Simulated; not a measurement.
All-electron atom: Hs93+ in [Ne] 3s2 3p3. Method: Dirac Kohn-Sham, PBE, spin-unpolarised, spherical densities, finite nucleus; open shells fill j = l - 1/2 first; Fermi nuclear charge, rms radius 5.97 fm (estimated from 0.836 A^(1/3) + 0.57 fm); computed with a radial shooting solver on a logarithmic mesh with Libxc functionals.

Spin-orbit splittings of the eigenvalues, e(l+1/2) - e(l-1/2), with zeta = 2 splitting/(2l+1) and mean radii in bohr:

2p: occ. 6; splitting (eV) 9000; zeta (eV) 6000; <r> j=l-1/2 0.03356; <r> j=l+1/2 0.04591
3p: occ. 3; splitting (eV) 2474; zeta (eV) 1649; <r> j=l-1/2 0.09920; <r> j=l+1/2 0.1180

Run time: the calculation behind this needed 0.07 s of wall time on one thread of Arm Neoverse N1. The host was shared with other jobs, which can slow a run.
